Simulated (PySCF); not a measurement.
The vertical singlet excitations below were computed for one of the candidates. Theory: PySCF 2.14.0, density-fitted response routines, TDDFT wB97X-D/def2-SVPD, vertical, gas phase, core orbitals frozen in the response. Geometries: GFN2-xTB, one conformer each.

```
state  E (eV)  λ (nm)       f
   S1    4.57   271.4  0.0001
   S2    5.43   228.4   0.411
   S3    6.07   204.2  0.0006
   S4    6.46   191.9   0.029
   S5    7.28   170.3  0.0000
   S6    7.76   159.7  0.0036
   S7    7.82   158.6  0.0010
   S8    8.03   154.5   0.035
```

Triplets computed (Tamm–Dancoff): 3.33, 4.16, 5.45 eV.

Orbital energies (eV): HOMO-3 -11.45, HOMO-2 -11.42, HOMO-1 -10.64, HOMO -10.01, LUMO -0.64, LUMO+1 1.94, LUMO+2 2.19.

**Question.** Which candidate is it?
A. `COc1ccc(F)cc1`
B. `OCc1ccccc1F`
C. `C/C(F)=C(\F)C(=O)Cl`

**Answer.** C. Its S1, at 4.57 eV, is the lowest among the candidates; the nearest of the others has S1 at 5.06 eV. S1 is HOMO-1→LUMO (92%). Löwdin shares by element: HOMO carbon 54% or more, fluorine 25% (atoms not listed hold the other 21%); LUMO carbon 58% or more, oxygen 21% (atoms not listed hold the other 22%). At the same level the other candidates give, for their lowest levels:
- `COc1ccc(F)cc1`: 5.06 eV (f 0.050); 6.02 eV (f 0.080); 6.73 eV (f 0.010); 7.05 eV (f 0.665); 7.19 eV (f 0.001); T1 4.05 eV; HOMO -8.23, LUMO 1.20 eV
- `OCc1ccccc1F`: 5.46 eV (f 0.011); 6.19 eV (f 0.017); 7.02 eV (f 0.488); 7.05 eV (f 0.468); 7.29 eV (f 0.105); T1 4.25 eV; HOMO -9.03, LUMO 1.17 eV

Conformer computed: `[CH3:1]/[C:2]([F:3])=[C:4](\[F:5])[C:6](=[O:7])[Cl:8]`: C2–C4–C6–O7 0°.

Cost: 3 timed runs behind this (TDDFT wB97X-D/def2-SVPD; inputs of 11 to 16 atoms) needed 33 to 94 s of wall time each, on one thread of Arm Neoverse V1 or Arm Neoverse V2 (where recorded). Some hosts were shared with other jobs.
